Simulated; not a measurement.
Q: Coherent X-ray form factor from a spherical all-electron density. All-electron calculation, scalar-relativistic Kohn-Sham, r2SCAN, spin-unpolarised, spherical densities, finite nucleus; meta-GGA in the generalised Kohn-Sham scheme; Fermi nuclear charge, rms radius of each element as measured or else 0.836 A^(1/3) + 0.57 fm. Program: a radial shooting solver on a logarithmic mesh with Libxc functionals.

| sin(theta)/lambda (1/angstrom) | f0 (electrons) |
|---|---|
| 0.05 | 104.005 |
| 0.1 | 101.232 |
| 0.15 | 97.203 |
| 0.2 | 92.506 |
| 0.25 | 87.607 |
| 0.3 | 82.795 |
| 0.4 | 73.924 |
| 0.5 | 66.283 |
| 0.6 | 59.833 |
| 0.8 | 49.855 |
| 1 | 42.668 |
| 1.25 | 36.146 |
| 1.5 | 31.160 |
| 2 | 23.318 |

The species is in the configuration that NIST lists as its ground one. Which atom or ion scatters so?

A: The hassium ion Hs3+, [Rn] 5f14 6d4 7s1. Extrapolating in s^2 from the first two rows gives f0(0) = 104.9, near the electron count 105; among species with that count, the fall with angle is slower the higher Z, and the table is that of Z = 108; from so few rows the species is fixed only to a neighbour or two.

The run behind this took 0.18 s (wall time) on one thread (processor not recorded).
